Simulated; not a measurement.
`C/N=C\[SiH3]` + `NC=O` → `O=CN[SiH3]` + `C=NC`  (ligand exchange at the Si–C bond)

Computed with an electronic-structure code on PBE0-D4/def2-TZVP structures; ΔE is electronic, products minus reactants. CCSD(T)/CBS adds triple-zeta CCSD(T) − MP2 to the extrapolated MP2 energy (def2 sets, frozen cores). This one scheme is used for every species. One conformer a species, not always the lowest.

```tsv
species	CCSD(T)/CBS(def2) energy (Eh)
`C/N=C\[SiH3]`	-424.05135
`NC=O`	-169.73435
`O=CN[SiH3]`	-460.03422
`C=NC`	-133.77870
```

Task: Work out ΔE.

Result: ΔE = (-460.03422) + (-133.77870) − (-424.05135) − (-169.73435) = -0.02722 Eh = -71.5 kJ/mol.

Largest T1 diagnostic among the species: 0.016.

From PBE to PBE0 (25 % exact exchange), in def2-TZVPP and without D4, ΔE moves by −5.6 kJ/mol. Leaving LDA and LC-ωPBE aside and taking each functional with its dispersion term where it has one, the values, not all of them listed here, spread over 18.2 kJ/mol, from BHLYP-D4 to PBE-D4.

Wall times of runs on species here: PBE0-D4/def2-TZVP vibrational analysis (4 runs), 7 s to 3.1 min each. They ran on 2 to 4 threads of various AMD EPYC and Arm Neoverse processors (where recorded). Some shared hosts; development build.
